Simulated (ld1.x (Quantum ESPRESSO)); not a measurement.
# How hard is this dysprosium TM semilocal potential?

Dy (Z = 66), norm-conserving Troullier–Martins (semilocal form), made with ld1.x (Quantum ESPRESSO) 7.5 (PBE, scalar-relativistic). Core [Kr] 4d10, reference 4f10 5s2 5p6 5d0 6s1.5 6p0 (charge +0.5). Waves: 5s (bound): rc 1.25 bohr; 5p (bound): rc 1.95 bohr; 5d (bound, empty): rc 1.95 bohr; 4f (bound): rc 1.35 bohr. Local part: the f channel. Core correction: none.

Occupied shells without a wave of their own: 6s. They enter only through the test configuration that unscreens the potential.

The pseudo-atom Hamiltonian at the reference potential is diagonalised in spherical Bessel functions j_l(qr) that vanish at 20 bohr, with q² up to the cutoff. All-electron valence levels (Ry): 5s -3.8226, 6s -0.4564, 5p -2.0900, 6p -0.2351, 5d -0.2845, 4f -0.4534.

**Question.** How do the lowest levels (Ry) of each channel move with the cutoff, and are there ghosts?

**Answer.**

```tsv
cutoff (Ry)	s #1	s #2	p #1	p #2	d #1	d #2	f #1	f #2	Σ f·Δε (mRy)
8	-3.0223	-0.3731	-1.9847	-0.2248	-0.2390	-0.0324	-0.0286	0.0948	6619.0
15	-3.4592	-0.4147	-2.0772	-0.2368	-0.2801	-0.0390	-0.0286	0.0947	5127.8
25	-3.7561	-0.4504	-2.0857	-0.2371	-0.2844	-0.0396	-0.0286	0.0946	4429.3
35	-3.7838	-0.4555	-2.0896	-0.2374	-0.2845	-0.0396	-0.0287	0.0946	4342.9
50	-3.7988	-0.4565	-2.0898	-0.2375	-0.2845	-0.0396	-0.0287	0.0945	4310.3
70	-3.8189	-0.4587	-2.0900	-0.2375	-0.2845	-0.0396	-0.0287	0.0944	4265.3
100	-3.8214	-0.4591	-2.0900	-0.2375	-0.2845	-0.0396	-0.0289	0.0920	4258.0
140	-3.8225	-0.4592	-2.0900	-0.2375	-0.2845	-0.0396	-0.3178	-0.0284	1365.7
180	-3.8226	-0.4592	-2.0901	-0.2375	-0.2845	-0.0396	-0.4418	-0.0284	125.6
260	-3.8227	-0.4592	-2.0901	-0.2375	-0.2845	-0.0396	-0.4540	-0.0285	3.5
400	-3.8227	-0.4592	-2.0901	-0.2375	-0.2845	-0.0396	-0.4544	-0.0285	0.0
```

Result: no extra level below or beside the all-electron valence levels (s, p, d, f tested); the semilocal form is local in each channel, so this says nothing of the separable form that plane-wave codes build from it; 10 mRy is reached at 230 Ry and 1 mRy at over 300 Ry.

3 of 7 tests not solved or not reliable.

Time and hardware: the run behind this took 4.8 s (wall time) on one thread (processor not recorded).
